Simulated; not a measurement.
Results of a calculation; reference values are marked as such.
Question: Coherent X-ray form factor from a spherical all-electron density. Level of theory: scalar-relativistic Kohn-Sham, r2SCAN, spin-polarised, spherical densities, finite nucleus; meta-GGA in the generalised Kohn-Sham scheme; Fermi nuclear charge, rms radius of each element as measured or else 0.836 A^(1/3) + 0.57 fm (a radial shooting solver on a logarithmic mesh with Libxc functionals).

sin(theta)/lambda (1/angstrom)  f0 (electrons)
0.05                                    86.471
0.1                                     82.837
0.15                                    78.582
0.2                                     74.344
0.25                                    70.250
0.3                                     66.377
0.4                                     59.495
0.5                                     53.641
0.6                                     48.538
0.8                                     40.181
1                                       33.852
1.25                                    27.735
1.5                                     22.935
2                                       16.778

The species is in the configuration that NIST lists as its ground one. Which atom or ion scatters so?

Answer: The actinium ion Ac+, [Rn] 7s2. Extrapolating in s^2 from the first two rows gives f0(0) = 87.7, near the electron count 88; among species with that count, the fall with angle is slower the higher Z, and the table is that of Z = 89; from so few rows the species is fixed only to a neighbour or two.

The calculation behind this took 0.36 s of wall time on one thread (processor not recorded).
